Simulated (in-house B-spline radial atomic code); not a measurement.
How numerical settings move a run on Th IV (Th3+), [Rn] 5f1. Computed with a B-spline radial code for spherical atoms: Dirac-Hartree-Fock, average of configuration, Fermi nucleus of rms radius 5.7848 fm.

Command:
```bash
python run_scf.py task.json out
```
Settings of the sound reference run:
```
Z                90
electrons        87
configuration    [Rn] 5f1
hamiltonian      dirac
method           hf
spin_polarised   False
nucleus          fermi
rms_radius       5.7848
mass_number      232
atomic_mass      232.0381
speed_of_light   137.036
knot_spacing     0.22
spline_order     8
gauss_points     12
box_radius       16.22
max_iterations   70
damping          0.5
damped_steps     3
diis_vectors     10
tolerance        1e-08
start            Thomas-Fermi
```

Run time, properties included: 2.8 s on 1 thread of Arm Neoverse N1, with other jobs on the host.

It converges in 10 iterations to -26509.244630 hartree, with 5f7/2 at -27.3962 eV. The other runs change the listed settings, some to values that make no sense; their results aren't properties of the atom or ion. Radii are in bohr (the nuclear one in fm), a minus after a letter asks for a j subshell, and «unchanged» means within 1e-8 hartree. The run stops when the residual is below 10 × tolerance × max(1, Z/10), or a noise floor if that is larger, and the energy moves by less than 1e-8 × √|E| hartree; so very loose and very tight tolerances often act alike.

| changed settings | outcome |
| --- | --- |
| spline_order = 3 | converged in 10 iterations, energy +1.12e+00 hartree from the reference, 5f7/2 level -9.7e-02 eV |
| knot_spacing = 0.4 | converged in 10 iterations, energy +3.75e-02 hartree from the reference, 5f7/2 level -7.7e-04 eV |
| spline_order = 10 | converged in 10 iterations, energy +1.36e-06 hartree from the reference |
| spline_order = 3, first_knot = 0.00333, max_iterations = 50 | converged in 10 iterations, energy +1.24e+02 hartree from the reference, 5f7/2 level -2.6e-01 eV |
| knot_spacing = 2 | converged in 10 iterations, energy +5.91e+03 hartree from the reference, 5f7/2 level -2.0e+02 eV (the program warns: 5f7/2 reaches the box edge; 1s1/2 reaches the box edge) |
| spline_order = 6 | converged in 10 iterations, energy +4.33e-05 hartree from the reference, 5f7/2 level -8.1e-06 eV |
| knot_spacing = 0.3 | converged in 10 iterations, energy +2.59e-04 hartree from the reference, 5f7/2 level +2.9e-05 eV |
| knot_spacing = 0.1 | converged in 9 iterations, energy -1.30e-07 hartree from the reference, 5f7/2 level -3.6e-05 eV |
| gauss_points = 4 | converged in 10 iterations, energy +5.16e-05 hartree from the reference, 5f7/2 level -1.1e-06 eV |
| method = r2scan | stopped with error: meta-GGAs are not served with the Dirac Hamiltonian |
| electrons = 88, configuration = [Rn] 5f1 7s-1, max_iterations = 75 | stopped with error: j subshells need the Dirac Hamiltonian and l > 0 |
| spline_order = 10, max_iterations = 75, diis_vectors = 4, start = bare nucleus | converged in 12 iterations, energy +1.36e-06 hartree from the reference, 5f7/2 level +2.4e-05 eV |
| first_knot = 0.000111, max_iterations = 75, damped_steps = 30, diis_vectors = 20, start = bare nucleus | converged in 27 iterations, energy -2.33e-05 hartree from the reference, 5f7/2 level +3.9e-05 eV |
| gauss_points = 5 | converged in 10 iterations, energy -2.27e-06 hartree from the reference |
| knot_spacing = 0.15 | converged in 10 iterations, energy -4.19e-07 hartree from the reference |
| spline_order = 4 | converged in 10 iterations, energy +2.45e-02 hartree from the reference, 5f7/2 level -3.0e-03 eV |
| knot_spacing = 0.75 | converged in 10 iterations, energy +2.58e+01 hartree from the reference, 5f7/2 level -4.5e+00 eV (the program warns: 4p3/2 reaches the box edge; 4d3/2 reaches the box edge) |
| knot_spacing = 1 | converged in 10 iterations, energy +2.52e+02 hartree from the reference, 5f7/2 level -1.5e+01 eV (the program warns: 5f7/2 reaches the box edge; 2s1/2 reaches the box edge) |

Problem. What happens with gauss_points = 6?

Solution. Converged in 10 iterations, energy +9.00e-08 hartree from the reference.

Problem. What happens with gauss_points = 16?

Solution. Converged in 10 iterations, energy unchanged.

Problem. What happens with spline_order = 7?

Solution. Converged in 10 iterations, energy +7.63e-07 hartree from the reference, 5f7/2 level -5.0e-07 eV.

Problem. What happens with gauss_points = 3?

Solution. Converged in 10 iterations, energy +1.59e-02 hartree from the reference, 5f7/2 level +1.7e-04 eV.
